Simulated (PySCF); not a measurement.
Computed with PBE-D3(BJ)/def2-TZVP // PBE0-D3(BJ)/def2-TZVP (PySCF). All species are isolated molecules in the gas phase. Delta-SCF ions had no search for a lower state. 

Reference species (SMILES): `[SiH3][Si@@H]1C[SiH2]1` (neutral, multiplicity 1).

The vertical ionisation energy (Delta-SCF) is 8.40 eV and the dipole moment comes out as 0.51 D.

Changed species: `[SiH3]/[SiH]=[SiH]\C`.

Q: What does the change do to the vertical ionisation energy (Delta-SCF) and dipole moment?

A: the vertical ionisation energy (Delta-SCF) decreases by 0.92 eV, to 7.48 eV; the dipole moment rises by 0.87 D, to 1.38 D.
